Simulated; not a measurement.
Species: Bh0.75+. Configuration: [Rn] 5f14 6d(up 2.5, down 2.5) 7s(up 0.75, down 0.5) (fractional occupations, a model configuration). Calculated with a radial shooting solver on a logarithmic mesh with Libxc functionals: scalar-relativistic Kohn-Sham, LDA (Slater exchange, Perdew-Wang correlation), spin-polarised, spherical densities, point nucleus.

Normalised radial functions P(r) = r R(r), r in bohr:

r,6p down,7s up
0.001922,0.0124,0.0549
0.002626,0.0198,0.0591
0.003587,0.0312,0.0602
0.004901,0.0484,0.0559
0.006695,0.0735,0.0436
0.009147,0.1076,0.0209
0.0125,0.1491,-0.0124
0.01707,0.1895,-0.0512
0.02332,0.2089,-0.0814
0.03186,0.1752,-0.0805
0.04353,0.0585,-0.0293
0.05946,-0.1272,0.0601
0.08124,-0.2736,0.1196
0.111,-0.2040,0.0606
0.1516,0.1226,-0.0976
0.2071,0.3860,-0.1558
0.283,0.1510,0.0307
0.3897,-0.4220,0.2258
0.5324,-0.4776,0.0573
0.7273,0.2236,-0.2851
0.9936,0.9215,-0.2828
1.357,0.9826,0.1417
1.855,0.5895,0.5825
2.534,0.2153,0.6990
3.461,0.0454,0.5028
4.729,0.0048,0.2267
6.46,0.0002,0.0593
8.825,0.0000,0.0078

6p down: eigenvalue -49.821 eV, 4 radial nodes at r = 0.0484, 0.137, 0.308, 0.670 bohr, <r> = 1.33 bohr, 90 % of the charge inside 1.91 bohr. 7s up: eigenvalue -12.910 eV, 6 radial nodes at r = 0.0112, 0.0486, 0.126, 0.273, 0.560, 1.24 bohr, <r> = 2.75 bohr, 90 % of the charge inside 3.99 bohr.

Timing: the run behind this took 0.44 s of wall time on one thread (processor not recorded).
